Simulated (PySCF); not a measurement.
## Two probes of the same atoms: core binding energy and nuclear shielding

Species: C5H13NSi2.
Geometry (PBE0-D3(BJ)/def2-SVP, Å), atoms numbered from 1 in this order:
```xyz
21
C5H13NSi2 angstrom
C     -3.6119    0.3254   -0.0946
C     -2.5571    0.2911    0.7251
C     -1.4370   -0.6927    0.6655
Si     0.0443    0.0731   -0.2318
C      0.6501    1.6643    0.5965
C      2.1745    1.7723    0.3945
Si     2.8965    0.0259    0.4915
N      1.5111   -0.8649   -0.0853
H     -3.7571   -0.4308   -0.8730
H     -4.3703    1.1078   -0.0131
H     -2.4636    1.0800    1.4831
H     -1.7403   -1.6091    0.1323
H     -1.1007   -0.9869    1.6740
H     -0.3737    0.2800   -1.6575
H      0.1177    2.5598    0.2372
H      0.4156    1.5755    1.6726
H      2.6436    2.4739    1.1032
H      2.3964    2.1559   -0.6165
H      4.1065   -0.1595   -0.3723
H      3.3033   -0.3552    1.8853
H      1.5629   -1.8441   -0.3423
```

Binding energies: delta-SCF UKS SCAN, pcX-2 on the ionised atom, pcseg-1 elsewhere, spin-free X2C in PySCF. Shieldings: GIAO PBE0/pcSseg-1, non-relativistic, same geometry.

```csv
atom,isotropic shielding (ppm)
C1,62.3
C2,44.6
C3,156.3
C5,176.7
C6,178.1
```

Question: What are the C 1s binding energies of these atoms?

Answer: 
```json
{"atom": "C1", "environment": "terminal =CH2 carbon", "C 1s (eV)": "289.75", "isotropic shielding (ppm)": "62.3"}
{"atom": "C5", "environment": "sp3 carbon bound to silicon", "C 1s (eV)": "289.98", "isotropic shielding (ppm)": "176.7"}
{"atom": "C3", "environment": "sp3 carbon bound to silicon", "C 1s (eV)": "290.03", "isotropic shielding (ppm)": "156.3"}
{"atom": "C6", "environment": "sp3 carbon bound to silicon", "C 1s (eV)": "290.04", "isotropic shielding (ppm)": "178.1"}
{"atom": "C2", "environment": "alkene CH carbon", "C 1s (eV)": "290.44", "isotropic shielding (ppm)": "44.6"}
```

Question: Among the listed atoms, is the one with the highest binding energy also the least shielded?

Answer: Yes: C2 has both (290.44 eV, 44.6 ppm).

By binding energy: C1 < C5 < C3 ≈ C6 < C2. By shielding: C2 < C1 < C3 < C5 < C6.

Geometry: PBE0-D3(BJ)/def2-SVP, one conformer, isolated molecule.

Run times: of two timed runs behind this (inputs of 21 atoms), the shorter took 38 s of wall time and the longer 3 min, on one thread of Intel Xeon Platinum 8488C. Among them: PBE0/pcSseg-1 NMR shielding, 38 s. The hosts were shared with other jobs.
